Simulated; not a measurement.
C8H12O6Si⁻, that is Si(vinyl)(OAc)3 with one electron more. Total charge -1; doublet. Geometry PBE-D4/def2-SVP, that of the neutral singlet; atoms count from 1.

| atom | x (Å) | y (Å) | z (Å) |
| --- | --- | --- | --- |
| Si1 | -0.166 | 0.400 | 0.381 |
| C2 | -0.124 | 1.163 | 2.060 |
| C3 | 0.998 | 1.697 | 2.584 |
| H4 | -1.064 | 1.162 | 2.638 |
| H5 | 1.948 | 1.705 | 2.026 |
| H6 | 1.011 | 2.142 | 3.594 |
| O7 | -1.309 | 1.105 | -0.681 |
| C8 | -2.620 | 1.122 | -0.309 |
| C9 | -3.503 | 1.713 | -1.375 |
| O10 | -2.993 | 0.696 | 0.770 |
| H11 | -4.550 | 1.741 | -1.027 |
| H12 | -3.424 | 1.106 | -2.299 |
| H13 | -3.154 | 2.733 | -1.631 |
| O14 | -0.572 | -1.255 | 0.350 |
| C15 | 0.358 | -2.183 | 0.716 |
| C16 | -0.124 | -3.585 | 0.465 |
| O17 | 1.445 | -1.869 | 1.165 |
| H18 | 0.589 | -4.314 | 0.888 |
| H19 | -0.206 | -3.734 | -0.631 |
| H20 | -1.136 | -3.730 | 0.890 |
| O21 | 1.326 | 0.750 | -0.348 |
| C22 | 1.855 | 0.053 | -1.401 |
| C23 | 3.278 | 0.467 | -1.669 |
| O24 | 1.234 | -0.795 | -2.007 |
| H25 | 3.642 | -0.009 | -2.596 |
| H26 | 3.907 | 0.150 | -0.813 |
| H27 | 3.355 | 1.570 | -1.739 |

The highest occupied level of the charge -1 doublet lies above zero (up to 2.36 eV). By energy differences it is unbound by 0.78 eV (vertical, to the charge 0 singlet, at PBE0-D4/def2-SVP) and held by the finite basis.

(1) Estimate the Mulliken populations from the PBE0/def2-SVP orbitals of the program.

(2) Where does the spin sit?

(3) And the Mayer bond orders between bonded heavy atoms (over 0.3)?

## Answers

(1) 
| atom | charge (e) | spin (α − β) |
| --- | --- | --- |
| Si1 | 0.93 | 0.18 |
| C2 | -0.36 | 0.06 |
| C3 | -0.15 | 0.45 |
| H4 | 0.02 | -0.01 |
| H5 | 0.01 | -0.02 |
| H6 | -0.02 | -0.03 |
| O7 | -0.45 | -0.02 |
| C8 | 0.19 | 0.12 |
| C9 | -0.06 | -0.02 |
| O10 | -0.30 | 0.03 |
| H11 | 0.03 | 0.00 |
| H12 | 0.05 | 0.01 |
| H13 | 0.04 | 0.02 |
| O14 | -0.45 | 0.00 |
| C15 | 0.21 | 0.06 |
| C16 | -0.06 | -0.01 |
| O17 | -0.29 | 0.01 |
| H18 | 0.03 | 0.00 |
| H19 | 0.07 | 0.00 |
| H20 | 0.05 | 0.01 |
| O21 | -0.45 | -0.02 |
| C22 | 0.18 | 0.13 |
| C23 | -0.06 | -0.02 |
| O24 | -0.31 | 0.05 |
| H25 | 0.03 | 0.00 |
| H26 | 0.06 | 0.01 |
| H27 | 0.05 | 0.01 |
Mulliken values and Mayer orders depend strongly on the basis.

(2) Summed by element: Si 0.18, C 0.77, H 0.00, O 0.05, of 1 unpaired in all. Largest on single atoms: C3 0.45, Si1 0.18, C22 0.13.

(3) Si1–C2 1.20 (1.84 Å); Si1–O7 0.89 (1.71 Å); Si1–O14 0.88 (1.70 Å); Si1–O21 0.92 (1.70 Å); C2–C3 1.60 (1.35 Å); O7–C8 1.10 (1.36 Å); C8–C9 1.03 (1.51 Å); C8–O10 1.94 (1.22 Å); O14–C15 1.11 (1.36 Å); C15–C16 1.03 (1.50 Å); C15–O17 1.98 (1.22 Å); O21–C22 1.08 (1.37 Å); C22–C23 1.03 (1.51 Å); C22–O24 1.94 (1.21 Å).
